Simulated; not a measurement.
Results at the PBE0-D4/def2-TZVP geometry: HOMO energy (PBE/def2-TZVPP) -6.17 eV; HOMO–LUMO gap (B3LYP/def2-TZVPP) 7.00 eV; HOMO energy (PBE0/def2-TZVPP) -7.35 eV.

Each molecule was computed in one conformer, which needn't be the lowest.

(1) Which molecule gave them?
A. `OC([SiH3])([SiH3])S`
B. `FC#CS`
C. `F[SiH]1CN1CS`
D. `C[Si](O)([SiH3])S`

Answers

(1) D. The others give `OC([SiH3])([SiH3])S`: -6.01, 6.50, -7.27; `F[SiH]1CN1CS`: -5.65, 6.73, -6.90; `FC#CS`: -5.66, 6.30, -6.88.

B3LYP here is the variant with VWN-RPA as its local correlation; programs differ in this.

Wall-clock times of runs on species here: PBE0-D4/def2-TZVP relaxation (4 runs), 11 to 48 s each. They ran on 2 to 4 threads of various AMD EPYC and Arm Neoverse processors, plus one NVIDIA H100 GPU for one of the runs. Shared hosts and GPUs; development build.
